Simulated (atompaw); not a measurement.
**Scattering properties, PAW (atompaw) potential for ytterbium (Yb)**

```
Element                 : Yb (Z = 70)
Generator               : atompaw 4.2.0.5
Type                    : PAW
Functional              : PBE
Relativity              : scalar-relativistic
Frozen core             : [Kr] 4d10 5s2
Valence charge          : 22
Reference configuration : 4f13.5 5p6 5d0.5 6s2 6p0
Partial waves           : 6s (bound): rc 3.00 bohr; 6s channel at 4.55 Ry: rc 3.00 bohr; 5p (bound): rc 2.25 bohr; 6p (bound, empty): rc 3.00 bohr; 5d (bound): rc 3.00 bohr; 5d channel at 1.75 Ry: rc 3.00 bohr; 4f (bound): rc 1.10 bohr; 4f channel at 1.25 Ry: rc 1.10 bohr
Local potential         : bessel scheme, radius 2.95 bohr
Core correction         : smooth core density matched at 2.00 bohr
Augmentation charge     : sinc compensation charge, radius 2.75 bohr; PAW radius 3.00 bohr; waves and projectors: custom polynom2 7 10 vanderbiltortho
```

The phase is arctan(r·u′/u) with u = r·R(r), unwrapped; energies in Ry, scanned from -4 to 5 Ry. A pole is an energy at which the radial function vanishes at the test radius. The pseudo phase is shifted by a multiple of π to meet the all-electron one at the reference energy, and phase errors are pseudo minus all-electron; the curves can meet again beyond the range given. Levels narrower than the energy grid can be missing from the lists of poles. n/a: not evaluated, since a narrow level or a reset projector energy made the automatic matching unsafe.

```json
{"channel": "s", "radius (bohr)": "3.00", "reference energy (Ry)": "-0.32", "poles, all-electron": "1.72", "poles, pseudo": "1.67", "unbroken range about the reference energy with phases within 0.05 rad": "below 4.8", "phase error 1 Ry above the reference energy (rad)": "-0.006"}
{"channel": "p", "radius (bohr)": "3.00", "reference energy (Ry)": "-0.09", "poles, all-electron": "-2.08, 3.03", "poles, pseudo": "-2.08, 3.31", "unbroken range about the reference energy with phases within 0.05 rad": "below 4.4", "phase error 1 Ry above the reference energy (rad)": "+0.021"}
{"channel": "d", "radius (bohr)": "3.00", "reference energy (Ry)": "-0.10", "poles, all-electron": "0.54", "poles, pseudo": "0.55", "unbroken range about the reference energy with phases within 0.05 rad": "below 2.4", "phase error 1 Ry above the reference energy (rad)": "+0.002"}
{"channel": "f", "radius (bohr)": "3.00", "reference energy (Ry)": "-0.46", "poles, all-electron": "3.30", "poles, pseudo": "3.43", "unbroken range about the reference energy with phases within 0.05 rad": "n/a", "phase error 1 Ry above the reference energy (rad)": "n/a"}
```

A Bessel basis up to 400 Ry misses an occupied level by 0.56 Ry, so cutoffs and ghosts were not judged.

Phases in the f channel:

```
E (Ry)  all-electron  pseudo
 -4.00         1.417   1.418
 -3.76         1.413   1.414
 -3.52         1.409   1.409
 -3.28         1.404   1.405
 -3.04         1.399   1.399
 -2.80         1.393   1.394
 -2.56         1.387   1.388
 -2.32         1.380   1.381
 -2.08         1.372   1.373
 -1.84         1.363   1.364
 -1.60         1.353   1.353
 -1.36         1.341   1.341
 -1.12         1.326   1.326
 -0.88         1.305   1.306
 -0.64         1.266   1.267
 -0.40        -1.771  -1.770
 -0.16        -1.867  -1.866
  0.08        -1.911  -1.910
  0.32        -1.962  -1.961
  0.56        -2.032  -2.031
  0.80        -2.139  -2.139
  1.04        -2.322  -2.322
  1.28        -2.675  -2.675
  1.52        -3.300  -3.298
  1.76        -3.910  -3.904
  2.00        -4.247  -4.240
  2.24        -4.425  -4.416
  2.48        -4.531  -4.521
  2.72        -4.602  -4.591
  2.96        -4.654  -4.641
  3.20        -4.697  -4.681
  3.44        -4.733  -4.713
  3.68        -4.767  -4.742
  3.92        -4.801  -4.769
  4.16        -4.837  -4.794
  4.40        -4.879  -4.821
  4.64        -4.934  -4.849
  4.88        -5.011  -4.881
```

Time and hardware: the atompaw run behind this took 46 s of wall time on one thread (processor not recorded).
